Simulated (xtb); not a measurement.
xtb input (GFN2-xTB):

```bash
xtb mol.xyz --gfn 2 --sp --chrg 0 --uhf 1
```
mol.xyz:
```
9

O     -1.35205045    -2.32720798    -0.70117153
C     -0.63706803    -1.35167465    -0.43953286
C      0.81193283    -1.26821693    -0.71942010
C      1.40604380    -0.12824171    -0.36110246
Se     0.18967376     1.11537262     0.43587848
C     -1.12230585    -0.14611220     0.18192749
H      1.32116605    -2.09973991    -1.18608148
H      2.44267506     0.14793579    -0.46872421
H     -2.14796178     0.01227197     0.47307718
```

Output:

```
           -------------------------------------------------
          |                Calculation Setup                |
           -------------------------------------------------

           -------------------------------------------------
          |                 G F N 2 - x T B                 |
           -------------------------------------------------

        Reference                      10.1021/acs.jctc.8b01176
      * Hamiltonian:
        H0-scaling (s, p, d)           1.850000    2.230000    2.230000
        zeta-weighting                 0.500000
      * Dispersion:
        s8                             2.700000
        a1                             0.520000
        a2                             5.000000
        s9                             5.000000
      * Repulsion:
        kExp                           1.500000    1.000000
        rExp                           1.000000
      * Coulomb:
        alpha                          2.000000
        third order                    shell-resolved
        anisotropic                    true
        a3                             3.000000
        a5                             4.000000
        cn-shift                       1.200000
        cn-exp                         4.000000
        max-rad                        5.000000

          ...................................................
          :                      SETUP                      :
          :.................................................:
          :  # basis functions                  33          :
          :  # atomic orbitals                  32          :
          :  # shells                           16          :
          :  # electrons                        31          :
          :  max. iterations                   250          :
          :  Hamiltonian                  GFN2-xTB          :
          :  restarted?                      false          :
          :  GBSA solvation                  false          :
          :  PC potential                    false          :
          :  electronic temp.          300.0000000     K    :
          :  accuracy                    1.0000000          :
          :  -> integral cutoff          0.2500000E+02      :
          :  -> integral neglect         0.1000000E-07      :
          :  -> SCF convergence          0.1000000E-05 Eh   :
          :  -> wf. convergence          0.1000000E-03 e    :
          :  Broyden damping             0.4000000          :
          :  net charge                          0          :
          :  unpaired electrons                  1          :
          ...................................................

 iter      E             dE          RMSdq      gap      omega  full diag
   1    -17.4072022 -0.174072E+02  0.488E+00    3.07       0.0  T
   2    -17.4282429 -0.210407E-01  0.283E+00    2.60       1.0  T
   3    -17.4272004  0.104253E-02  0.193E+00    2.88       1.0  T
   4    -17.4382959 -0.110956E-01  0.609E-01    2.78       1.0  T
   5    -17.4399922 -0.169629E-02  0.255E-01    2.79       1.0  T
   6    -17.4400607 -0.684426E-04  0.129E-01    2.76       1.0  T
   7    -17.4401460 -0.853391E-04  0.494E-02    2.78       1.0  T
   8    -17.4401543 -0.828230E-05  0.178E-02    2.77       1.9  T
   9    -17.4401547 -0.435357E-06  0.881E-03    2.77       3.8  T
  10    -17.4401548 -0.134317E-06  0.322E-03    2.77      10.3  T
  11    -17.4401548 -0.632740E-08  0.103E-03    2.77      32.5  T
  12    -17.4401549 -0.577653E-09  0.462E-04    2.77      72.1  T
  13    -17.4401549 -0.125132E-08  0.687E-05    2.77     484.9  T

   *** convergence criteria satisfied after 13 iterations ***

         #    Occupation            Energy/Eh            Energy/eV
      -------------------------------------------------------------
         1        2.0000           -0.7799982             -21.2248
       ...           ...                  ...                  ...
        10        2.0000           -0.4992446             -13.5851
        11        2.0000           -0.4820567             -13.1174
        12        2.0000           -0.4647280             -12.6459
        13        2.0000           -0.4631734             -12.6036
        14        2.0000           -0.4230626             -11.5121
        15        2.0000           -0.4021150             -10.9421
        16        1.0000           -0.3692563             -10.0480 (HOMO)
        17                         -0.2673423              -7.2748 (LUMO)
        18                         -0.2390867              -6.5059
        19                         -0.1752403              -4.7685
        20                         -0.1380347              -3.7561
        21                          0.0408071               1.1104
       ...                                ...                  ...
        32                          0.7588656              20.6498
      -------------------------------------------------------------
                  HL-Gap            0.1019140 Eh            2.7732 eV
             Fermi-level           -0.3519925 Eh           -9.5782 eV

 SCC (total)                   0 d,  0 h,  0 min,  0.008 sec
 SCC setup                      ...        0 min,  0.000 sec (  1.149%)
 Dispersion                     ...        0 min,  0.000 sec (  0.650%)
 classical contributions        ...        0 min,  0.000 sec (  0.216%)
 integral evaluation            ...        0 min,  0.001 sec ( 16.835%)
 iterations                     ...        0 min,  0.004 sec ( 50.380%)
 molecular gradient             ...        0 min,  0.002 sec ( 29.361%)
 printout                       ...        0 min,  0.000 sec (  1.244%)

         :::::::::::::::::::::::::::::::::::::::::::::::::::::
         ::                     SUMMARY                     ::
         :::::::::::::::::::::::::::::::::::::::::::::::::::::
         :: total energy             -17.247713063283 Eh    ::
         :: gradient norm              0.026117604346 Eh/a0 ::
         :: HOMO-LUMO gap              2.773221510290 eV    ::
         ::.................................................::
         :: SCC energy               -17.440151928650 Eh    ::
         :: -> isotropic ES            0.029037051489 Eh    ::
         :: -> anisotropic ES          0.000487886937 Eh    ::
         :: -> anisotropic XC          0.005168535011 Eh    ::
         :: -> dispersion             -0.007105940713 Eh    ::
         :: repulsion energy           0.192438865368 Eh    ::
         :: add. restraining           0.000000000000 Eh    ::
         :: total charge              -0.000000000000 e     ::
         :::::::::::::::::::::::::::::::::::::::::::::::::::::

           -------------------------------------------------
          |                Property Printout                |
           -------------------------------------------------

    * Orbital Energies and Occupations

         #    Occupation            Energy/Eh            Energy/eV
      -------------------------------------------------------------
         1        2.0000           -0.7799982             -21.2248
       ...           ...                  ...                  ...
         4        2.0000           -0.6290379             -17.1170
         5        2.0000           -0.5975637             -16.2605
         6        2.0000           -0.5649309             -15.3726
         7        2.0000           -0.5447095             -14.8223
         8        2.0000           -0.5291635             -14.3993
         9        2.0000           -0.5169677             -14.0674
        10        2.0000           -0.4992446             -13.5851
        11        2.0000           -0.4820567             -13.1174
        12        2.0000           -0.4647280             -12.6459
        13        2.0000           -0.4631734             -12.6036
        14        2.0000           -0.4230626             -11.5121
        15        2.0000           -0.4021150             -10.9421
        16        1.0000           -0.3692563             -10.0480 (HOMO)
        17                         -0.2673423              -7.2748 (LUMO)
        18                         -0.2390867              -6.5059
        19                         -0.1752403              -4.7685
        20                         -0.1380347              -3.7561
        21                          0.0408071               1.1104
        22                          0.0587759               1.5994
        23                          0.0748679               2.0373
        24                          0.0809466               2.2027
        25                          0.1439090               3.9160
        26                          0.1904283               5.1818
        27                          0.2852126               7.7610
       ...                                ...                  ...
        32                          0.7588656              20.6498
      -------------------------------------------------------------
                  HL-Gap            0.1019140 Eh            2.7732 eV
             Fermi-level           -0.3519925 Eh           -9.5782 eV

     #   Z          covCN         q      C6AA      α(0)
     1   8 O        0.857    -0.381    21.307     6.189
     2   6 C        2.947     0.217    23.425     7.938
     3   6 C        3.034    -0.052    29.263     8.873
     4   6 C        2.901    -0.032    28.800     8.799
     5  34 Se       2.198     0.083   232.974    26.596
     6   6 C        2.899    -0.063    29.576     8.917
     7   1 H        0.926     0.077     2.015     2.220
     8   1 H        0.926     0.070     2.082     2.256
     9   1 H        0.926     0.082     1.963     2.191

 Mol. C6AA /au·bohr⁶  :       2030.821574
 Mol. C8AA /au·bohr⁸  :      76619.701307
 Mol. α(0) /au        :         73.979264

Wiberg/Mayer (AO) data.
largest (>0.10) Wiberg bond orders for each atom

 ---------------------------------------------------------------------------
     #   Z sym  total        # sym  WBO       # sym  WBO       # sym  WBO
 ---------------------------------------------------------------------------
     1   8 O    2.001 --     2 C    1.645     6 C    0.132     5 Se   0.118
     2   6 C    3.957 --     1 O    1.645     6 C    1.198     3 C    1.046
     3   6 C    3.985 --     4 C    1.812     2 C    1.046     7 H    0.953
     4   6 C    3.965 --     3 C    1.812     5 Se   1.079     8 H    0.953
     5  34 Se   2.855 --     6 C    1.466     4 C    1.079     1 O    0.118
     6   6 C    3.841 --     5 Se   1.466     2 C    1.198     9 H    0.957
                             1 O    0.132
     7   1 H    0.994 --     3 C    0.953
     8   1 H    0.995 --     4 C    0.953
     9   1 H    0.993 --     6 C    0.957
 ---------------------------------------------------------------------------

Topologies differ in total number of bonds
Writing topology from bond orders to xtbtopo.mol

molecular dipole:
                 x           y           z       tot (Debye)
 q only:        0.895       1.164       0.303
   full:        1.015       1.154       0.273       3.968
molecular quadrupole (traceless):
                xx          xy          yy          xz          yz          zz
 q only:        2.899      -6.076      -4.901      -2.770      -1.679       2.002
  q+dip:        4.953      -7.368      -6.434      -3.933      -1.732       1.481
   full:        4.208      -7.695      -6.952      -3.535      -2.622       2.743

           -------------------------------------------------
          | TOTAL ENERGY              -17.247713063283 Eh   |
          | GRADIENT NORM               0.026117604346 Eh/α |
          | HOMO-LUMO GAP               2.773221510290 eV   |
           -------------------------------------------------

------------------------------------------------------------------------
Note: The following floating-point exceptions are signalling: IEEE_UNDERFLOW_FLAG IEEE_DENORMAL
normal termination of xtb
------------------------------------------------------------------------
 total:
 SCF:
```
